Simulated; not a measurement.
One change: `[CH3][Ga]([F])[SH]` becomes `[CH3][Al]([F])[SH]`.

PBE0-D4/def2-TZVP geometries, multiplicity 1. Each molecule was computed in one conformer, which needn't be the lowest.

Scalar relativity is left out up to krypton.

| property | `[CH3][Ga]([F])[SH]` |
| --- | --- |
| LUMO energy (PBE/def2-TZVPP) / eV | -1.49 |
| size of the dipole moment (PBE/def2-TZVPP) / D | 3.27 |
| LUMO energy (B3LYP/def2-TZVPP) / eV | -0.98 |
| HOMO–LUMO gap (PBE0/def2-TZVPP) / eV | 7.16 |
| HOMO energy (PBE0/def2-TZVPP) / eV | -7.87 |
| LUMO energy (PBE0/def2-TZVPP) / eV | -0.71 |

**Question.** Give the same properties after the change, and the shifts. (Estimate.)

**Answer.** The calculation gave: 
```
                                      property  `[CH3][Al]([F])[SH]`  shift
             LUMO energy (PBE/def2-TZVPP) / eV                 -1.16   0.33
size of the dipole moment (PBE/def2-TZVPP) / D                  2.50  -0.77
           LUMO energy (B3LYP/def2-TZVPP) / eV                 -0.63   0.35
          HOMO–LUMO gap (PBE0/def2-TZVPP) / eV                  7.46   0.30
            HOMO energy (PBE0/def2-TZVPP) / eV                 -7.86   0.01
            LUMO energy (PBE0/def2-TZVPP) / eV                 -0.39   0.32
```

Dipoles are sizes alone; their direction can turn.

B3LYP here is the variant with VWN-RPA as its local correlation; programs differ in this.

Positive LUMOs are unbound, so they and the gaps depend on the basis.

Wall times of runs on species here (8 atoms): PBE0-D4/def2-TZVPP single point (2 runs), 2.3 to 2.4 s each; PBE0-D4/def2-TZVP relaxation (2 runs), 74 to 90 s each; PBE0-D4/def2-TZVP vibrational analysis (2 runs), 75 to 93 s each. They ran on 2 to 4 threads of Arm Neoverse V1 (where recorded). Some hosts were shared, so the times are rough. The program was a development build.
